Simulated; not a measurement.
Species: V. Configuration: [Ar] 3d3.25 4s1.75 (fractional occupations, a model configuration). Method: scalar-relativistic Kohn-Sham, BLYP, spin-polarised, spherical densities, point nucleus; open shells are filled with parallel spins first; computed with a radial shooting solver on a logarithmic mesh with Libxc functionals.

Unscreened Slater integrals over Kohn-Sham orbitals (eV). They are taken over the spin-up orbitals.

F0(4s,4s): 7.3737
F0(4s,3d): 9.2250
G2(4s,3d): 1.4814
F0(4s,3p): 9.6011
G1(4s,3p): 0.54707
F0(4s,3s): 9.6512
G0(4s,3s): 0.38106
F0(3d,3d): 17.584
F2(3d,3d): 7.8148
F4(3d,3d): 4.8043
F0(3d,3p): 20.304
F2(3d,3p): 9.2702
G1(3d,3p): 11.515
G3(3d,3p): 6.8785
F0(3d,3s): 20.859
G2(3d,3s): 8.6184
F0(3p,3p): 24.151
F2(3p,3p): 12.069
F0(3p,3s): 24.940
G1(3p,3s): 16.528
F0(3s,3s): 25.815

Derived for the open shells (J is the average intra-shell exchange parameter used in DFT+U). 3d: Racah B = F2/49 - 5 F4/441 = 0.1050 eV, C = 35 F4/441 = 0.3813 eV, C/B = 3.63, F4/F2 = 0.615, J = (F2 + F4)/14 = 0.9014 eV.

Run time: the run behind this needed 0.15 s on one thread (processor not recorded).
